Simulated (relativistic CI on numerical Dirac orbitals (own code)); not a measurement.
Method of calculation: Dirac-Coulomb-Breit CI, separate exchange-only KLI orbitals for each configuration, a model potential for QED, unscaled Slater integrals (own radial code, finite nucleus).

The strongest absorption lines from the ground level of an ion, among the configurations computed and to levels below about 920 eV (vacuum wavelength in nm, gf): 1.5454 (0.031), 1.5556 (0.036), 1.5895 (0.64), 1.5968 (0.43), 1.6028 (0.17), 1.6180 (0.1), 4.4628 (2.1), 12.689 (0.36).

(1) Which ion is it?
A. Db XLV
B. Bk XXXVII
C. Nh LIII
D. Mt XLIX

Answers

(1) A. Db XLV has 61 electrons and the ground level 4d10 4f14 5s 2S_1/2; the strongest line goes to 4d10 4f14 5p 2P°_3/2. The pattern of lines fixes the number of electrons, and along that sequence the line energies rise steadily with the charge (about as its square where n changes within one kind of shell, about linearly where n is kept but much faster in heavy ions where fine structure, which grows about as Z⁴, sets the gap, and irregularly where shells cross), which fixes Z. Configurations outside the model, such as inner-shell arrays, can give stronger lines. At this charge energies of transitions that change n are usually good to better than 1 %, and those within a shell (Δn = 0) to a few per cent.

LS names give the leading component of a level, which can be under half, so a name can repeat, a term be missing and a line seem to break the LS rules.

The run behind this took 2.1 s on one thread (processor not recorded).
